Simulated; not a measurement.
Reactions of CH$_{6}$AlB (`B[CH2][AlH2]`).

Program: an electronic-structure code. Geometries: PBE0-D4/def2-TZVP. ΔE: electronic, gas phase. CCSD(T)/CBS is the MP2 limit (def2-TZVPP, def2-QZVPP) plus CCSD(T) − MP2 in def2-TZVPP, frozen cores. This one scheme is used for every species. Double bonds are as drawn, so ΔE can hold a change between cis and trans. For Br, Se outer-core shells are correlated without core-valence functions, which leaves a few kJ/mol of doubt a bond. Scalar relativity is left out up to krypton. One conformer a species, not always the lowest. Close contacts that the SMILES don't draw, and that count in the energies: H···Al 1.86 Å in `N[SiH2]B[CH2][AlH2]`; Br···B 2.32 Å in `BCBr`.

(1) Order these by ΔE at CCSD(T)/CBS, lowest first. (Best estimate.)
A. `B[CH2][AlH2]` + `C[SiH2]N` → `BCN[SiH2]C` + `[AlH3]`
B. `B[CH2][AlH2]` + `CCN[SiH2]Cl` → `BN(CC)[SiH2]Cl` + `[CH3][AlH2]`
C. `B[CH2][AlH2]` + `CC[SeH]` → `B[Se]CC` + `[CH3][AlH2]`
D. `B[CH2][AlH2]` + `O[CH2][Zn][F]` → `B[CH2][AlH][OH]` + `[CH3][Zn][F]`
E. `B[CH2][AlH2]` + `N[SiH2]S[SiH2]N` → `N[SiH2]B[CH2][AlH2]` + `N[SiH2]S`
F. `B[CH2][AlH2]` + `N/C=C/CBr` → `N/C=C/[CH2][AlH2]` + `BCBr`
G. `B[CH2][AlH2]` + `NCS` → `[AlH2][NH]CS` + `BC`
H. `B[CH2][AlH2]` + `N[SiH2]N` → `N[SiH2]N[CH2][AlH2]` + BH₃

Largest T1 diagnostic: 0.016, for `O[CH2][Zn][F]`.

Results:

(1) D (-2.87 eV), B (-1.00 eV), G (-0.74 eV), C (-0.63 eV), F (+0.22 eV), E (+0.72 eV), A (+1.29 eV), H (+1.55 eV).

Wall times of runs on species here (4 to 15 atoms): PBE0-D4/def2-TZVPP single point (24 runs), 0.35 to 4.6 s each on 2 to 4 threads, plus one NVIDIA H100 GPU for 2 of the runs; PBE0-D4/def2-TZVP vibrational analysis (18 runs), 3.5 s to 3 min each on 2 to 4 threads. They ran on various AMD EPYC, Arm Neoverse and Intel Xeon processors (where recorded). Some hosts and some GPUs were shared, so the times are rough. The program was a development build.
